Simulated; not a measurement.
Problem. The radon ion Rn28+, configuration [Kr] 4d10 4f12. All-electron calculation, non-relativistic Kohn-Sham, LDA (Slater exchange, Perdew-Wang correlation), spin-unpolarised, spherical densities, point nucleus; relativity is left out, which matters for an element this heavy. Program: a radial shooting solver on a logarithmic mesh with Libxc functionals. Some entries of the table are withheld. Estimate them.

| orbital | occ. | eigenvalue (Ry) | r(max) (bohr) | <r> (bohr) |
|---|---|---|---|---|
| 1s | 2 | -6470.036 | 0.01168 | 0.01760 |
| 2s | 2 | (1) | 0.06334 | 0.07384 |
| 2p | 6 | -1114.970 | 0.04904 | 0.06230 |
| 3s | 2 | -325.1996 | (2) | 0.1847 |
| 3p | 6 | -306.9118 | 0.1612 | 0.1754 |
| 3d | 10 | -272.7078 | 0.1259 | 0.1524 |
| 4s | 2 | -118.0155 | 0.3752 | 0.3926 |
| 4p | 6 | -109.7551 | 0.3721 | 0.3922 |
| 4d | 10 | -94.44183 | (3) | (4) |
| 4f | 12 | (5) | 0.3061 | 0.3726 |

Solution. 
(1) 2s eigenvalue (Ry): -1152.907
(2) 3s r(max) (bohr): 0.1719
(3) 4d r(max) (bohr): 0.3595
(4) 4d <r> (bohr): 0.3882
(5) 4f eigenvalue (Ry): -73.56653

Run time: the run behind this took 0.08 s (wall time) on one thread (processor not recorded).
